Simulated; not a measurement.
Reactions of `C[SiH2]C1=C(F)C1`.

Gas-phase electronic energies from the program, PBE0-D4/def2-TZVP geometries. CBS: MP2 limit from def2 TZ/QZ plus the TZ coupled-cluster correction, frozen cores. This one scheme is used for every species. DFT in def2-TZVPP. B3LYP here is the variant with VWN-RPA as its local correlation; programs differ in this. def2 core potentials past Kr. For Br, Ge, Sn outer-core shells are correlated without core-valence functions, which leaves a few kJ/mol of doubt a bond. Scalar relativity is left out up to krypton. Each species was taken in one conformer, which may not be the lowest.

```tsv
reaction	B3LYP-D4 (eV)	MP2/CBS(def2) (eV)	CCSD(T)/CBS(def2) (eV)
`C[SiH2]C1=C(F)C1` + `CB[SiH3]` → `C[SiH2]B[SiH3]` + `CC1=C(F)C1`	0.77	0.86	0.78
`C[SiH2]C1=C(F)C1` + `CO[BH][ZnH]` → `C[SiH2][BH][ZnH]` + `COC1=C(F)C1`	2.69	2.87	2.73
`C[SiH2]C1=C(F)C1` + `[CH3][GeH2][F]` → `C[SiH2][GeH2][F]` + `CC1=C(F)C1`	0.34	0.50	0.43
`C[SiH2]C1=C(F)C1` + `CO[SiH](C)F` → `C[SiH2][SiH](C)F` + `COC1=C(F)C1`	2.31	2.58	2.44
`C[SiH2]C1=C(F)C1` + `C=NCO` → `C=NC[SiH2]C` + `OC1=C(F)C1`	0.47	0.55	0.54
`C[SiH2]C1=C(F)C1` + `[Br][SnH3]` → `C[SiH2][SnH3]` + `FC1=C(Br)C1`	1.77	1.85	1.82
`C[SiH2]C1=C(F)C1` + `[CH3][AlH][CH3]` → `[CH3][AlH][SiH2]C` + `CC1=C(F)C1`	0.57	0.70	0.60
`C[SiH2]C1=C(F)C1` + HBr → `FC1=C(Br)C1` + `C[SiH3]`	0.95	1.00	1.00
```

Largest T1 diagnostic: 0.016, for `CO[BH][ZnH]`.

Wall times of runs on species here (2 to 14 atoms): PBE0-D4/def2-TZVPP single point (21 runs), 0.5 to 4.9 s each; CCSD(T)/def2-TZVPP single point (19 runs), 0.89 s to 17 min each. They ran on 2 to 4 threads of various AMD EPYC, Arm Neoverse and Intel Xeon processors (where recorded). Some hosts were shared, so the times are rough. The program was a development build.
